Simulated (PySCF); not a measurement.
3-(3-methylthiophen-2-yl)pyridine (C10H9NS), SMILES c1(c(C)ccs1)-c1cccnc1. Heavy atoms are numbered as in [CH3:1][c:2]1[cH:3][cH:4][s:5][c:6]1-[c:7]1[cH:8][cH:9][cH:10][n:11][cH:12]1. Hydrogens are named by the atom that carries them.

Geometry optimised at PBE0-D3(BJ)/def2-SVP. The values are those of a single conformer.

The numbers are results of PBE/def2-SVP (PySCF), not measurements.

ESP charges are fitted to the potential on shells at 1.4 to 2.0 van der Waals radii. Atomic charges (e), one atom of each kind:

```tsv
atom	Löwdin	meta-Löwdin	ESP fit	IAO	Mulliken
C1 (CH3)	-0.06	-0.31	-0.54	-0.41	0.05
C2	-0.06	-0.01	0.46	-0.01	-0.05
C3 (CH)	-0.07	-0.14	-0.41	-0.18	0.00
C4 (CH)	-0.20	-0.24	-0.12	-0.31	-0.08
S5	0.44	0.26	0.04	0.34	0.11
C6	-0.19	-0.13	-0.32	-0.17	-0.16
C7	-0.06	-0.01	-0.14	-0.03	-0.01
C8 (CH)	0.00	-0.09	0.22	-0.13	0.03
C9 (CH)	-0.04	-0.12	-0.53	-0.17	-0.01
C10 (CH)	0.01	0.00	0.44	-0.02	0.02
N11	-0.06	-0.23	-0.64	-0.25	-0.08
C12 (CH)	0.01	0.00	0.44	-0.02	0.01
H on C1	0.04	0.11	0.15	0.15	0.03
H on C3	0.03	0.11	0.19	0.15	-0.01
H on C4	0.03	0.13	0.18	0.17	0.04
H on C8	0.03	0.11	0.08	0.15	0.00
H on C9	0.03	0.11	0.19	0.15	0.00
H on C10	0.02	0.10	0.03	0.14	0.01
H on C12	0.02	0.11	0.02	0.14	0.00
```

### Question
Give the Mayer and Wiberg (Löwdin basis) orders of the bonds. (An estimate is asked for; the answer gives what the named calculation found.)

### Answer

| bond | Mayer | Wiberg |
|---|---|---|
| C1–C2 | 1.13 | 1.06 |
| C2–C3 | 1.27 | 1.29 |
| C3–C4 | 1.52 | 1.64 |
| C4–S5 | 1.17 | 1.35 |
| C2–C6 | 1.51 | 1.51 |
| S5–C6 | 1.13 | 1.26 |
| C6–C7 | 1.04 | 1.11 |
| C7–C8 | 1.38 | 1.39 |
| C8–C9 | 1.41 | 1.48 |
| C9–C10 | 1.37 | 1.45 |
| C10–N11 | 1.53 | 1.60 |
| C7–C12 | 1.33 | 1.37 |
| N11–C12 | 1.55 | 1.63 |
